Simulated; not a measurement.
```yaml
crystal:
  periodic: [false, false, false]
  atoms:
    - {symbol: C, position_ang: [2.885473, 1.270053, 1.579063]}
    - {symbol: C, position_ang: [2.465397, -0.190578, 1.449544]}
    - {symbol: N, position_ang: [1.047611, -0.403976, 1.567411]}
    - {symbol: C, position_ang: [0.380115, -0.305342, 2.789664]}
    - {symbol: C, position_ang: [-0.912051, 0.024529, 2.541982]}
    - {symbol: N, position_ang: [-1.081994, 0.171538, 1.187100]}
    - {symbol: C, position_ang: [-2.215931, 0.762208, 0.537372]}
    - {symbol: C, position_ang: [0.174178, 0.088448, 0.558168]}
    - {symbol: H, position_ang: [3.965135, 1.399248, 1.401069]}
    - {symbol: H, position_ang: [2.647173, 1.659003, 2.582459]}
    - {symbol: H, position_ang: [2.324159, 1.868268, 0.844691]}
    - {symbol: H, position_ang: [2.780611, -0.581732, 0.467888]}
    - {symbol: H, position_ang: [2.971934, -0.809447, 2.211596]}
    - {symbol: H, position_ang: [0.859442, -0.576507, 3.728867]}
    - {symbol: H, position_ang: [-1.747026, 0.115179, 3.235245]}
    - {symbol: H, position_ang: [-2.280295, 0.395365, -0.505087]}
    - {symbol: H, position_ang: [-2.148292, 1.869945, 0.515614]}
    - {symbol: H, position_ang: [-3.135526, 0.478585, 1.072482]}
    - {symbol: H, position_ang: [0.215957, -0.315051, -0.468372]}
    - {symbol: O, position_ang: [-2.315593, -0.302696, -2.468919]}
    - {symbol: C, position_ang: [-1.265089, -0.735194, -2.963637]}
    - {symbol: O, position_ang: [-0.127922, -0.898073, -2.500410]}
    - {symbol: C, position_ang: [-1.360739, -1.145121, -4.467625]}
    - {symbol: F, position_ang: [-0.595701, -0.350984, -5.243880]}
    - {symbol: F, position_ang: [-0.930697, -2.404129, -4.676081]}
    - {symbol: F, position_ang: [-2.600329, -1.083528, -4.976186]}
basis:
  gaussian: {orbitals: def2-TZVP, initial_orbitals: start.molden}
total_charge: -1
magnetization: {spin_polarized: true, initial_magnetization: 1}
hamiltonian: {xc: pbe0, dispersion: d4}
scf: {omitted_lower_state_checks: [starts]}
output: {orbitals: {seedname: orbitals}}
```

The file start.molden holds the orbitals of an earlier run on this structure, at another level or in another basis.

```sh
$ dft run in.yaml --threads 4 --pin off --events-out ev --progress --plain --max-ram 6963MiB
```

(1) Does this run fit into the memory that it is given?

Results:

(1) No. It has 531 basis functions, and the program plans for 9 GiB where 7 GiB are given.

The PBE0-D4/def2-TZVP single point behind this (26 atoms in its input) lasted 13 s of wall time on 4 threads of Arm Neoverse V2. The host was shared with other jobs. The program was a development build.
